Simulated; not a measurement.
Results of a calculation; reference values are marked as such.
All-electron atom: Eu11+ in [Kr] 4d10 4f3 5s2 5p1 (not the ground configuration). Code: a radial shooting solver on a logarithmic mesh with Libxc functionals. Model: scalar-relativistic Kohn-Sham, PBEsol, spin-polarised, spherical densities, finite nucleus; open shells are filled with parallel spins first (spin-orbit coupling, left out, can overturn this in heavy ions); Fermi nuclear charge, rms radius 5.1115 fm.

Radial electron density D(r) = 4 pi r^2 rho(r):

r (bohr),D(r) (e/bohr),spin D(r)
0.0007966,2.646,-0.0000189
0.001046,4.158,-0.0000291
0.001373,6.469,-0.0000434
0.001787,9.811,-0.0000613
0.002346,14.82,-0.0000810
0.003079,21.89,-0.0000897
0.004042,31.42,-0.0000518
0.005263,43.03,0.000116
0.006908,56.70,0.000636
0.009067,70.18,0.00198
0.0119,80.33,0.00509
0.01562,83.90,0.0116
0.02034,80.45,0.0234
0.0267,74.69,0.0427
0.03505,76.39,0.0658
0.046,91.12,0.0791
0.0599,108.2,0.0624
0.07862,108.5,0.0160
0.1032,90.72,0.0106
0.1355,84.27,0.162
0.1778,96.59,0.496
0.2315,87.83,1.02
0.3039,52.03,2.13
0.3989,39.14,3.86
0.5236,45.78,4.74
0.6817,34.43,3.97
0.8948,15.81,2.95
1.175,6.647,2.15
1.542,2.307,0.970
2.024,0.3655,0.180
2.635,0.02006,0.0116
3.459,0.0002273,0.000157

D(r) has 4 maxima, at r = 0.0155, 0.0692, 0.191, 0.524 bohr, and minima at 0.0296, 0.126, 0.380 bohr, inside which lie 1.94, 11.13, 29.16 electrons.

The calculation behind this needed 0.22 s (wall time) on one thread (processor not recorded).
